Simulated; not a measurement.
The numbers below are computed, except where a source is named.
Po XLIX, configuration [Kr] (the NIST ground configuration). Code: a radial shooting solver on a logarithmic mesh with Libxc functionals. Model: scalar-relativistic Kohn-Sham, LDA (Slater exchange, Perdew-Wang correlation), spin-polarised, spherical densities, point nucleus.

Normalised radial functions P(r) = r R(r), r in bohr:

```
   r/bohr * 3p (the largest magnitude, 2.68, reaches the edge; | marks zero)
0.0009653                             *
 0.001088                             *
 0.001217                             *
 0.001373                             *
 0.001547                             *
 0.001745                             *
 0.001967                             *
 0.002218                             |*
 0.002501                             |*
  0.00282                             |*
 0.003179                             |*
 0.003585                             |*
 0.004009                             |*
 0.004521                             | *
 0.005097                             | *
 0.005747                             | *
 0.006479                             |  *
 0.007306                             |   *
 0.008237                             |   *
 0.009287                             |    *
  0.01047                             |     *
  0.01181                             |      *
  0.01331                             |       *
  0.01489                             |        *
  0.01679                             |         *
  0.01893                             |           *
  0.02134                             |            *
  0.02406                             |             *
  0.02713                             |              *
  0.03059                             |               *
  0.03449                             |               *
  0.03889                             |               *
  0.04384                             |              *
  0.04904                             |            *
  0.05529                             |         *
  0.06234                             |     *
  0.07029                             |*
  0.07925                         *   |
  0.08936                   *         |
   0.1007             *               |
   0.1136        *                    |
   0.1281    *                        |
   0.1444  *                          |
   0.1628  *                          |
   0.1821    *                        |
   0.2053       *                     |
   0.2315           *                 |
    0.261               *             |
   0.2943                    *        |
   0.3318                       *     |
   0.3741                          *  |
   0.4218                           * |
   0.4756                            *|
   0.5363                             *
   0.5998                             *
   0.6763                             *
   0.7625                             *
   0.8597                             *
   0.9694                             *
    1.093                             *
```

3p: eigenvalue -5744.4 eV, 1 radial node at r = 0.0723 bohr, <r> = 0.168 bohr, 90 % of the charge inside 0.251 bohr.

Timing: the calculation behind this took 0.14 s (wall time) on one thread (processor not recorded).
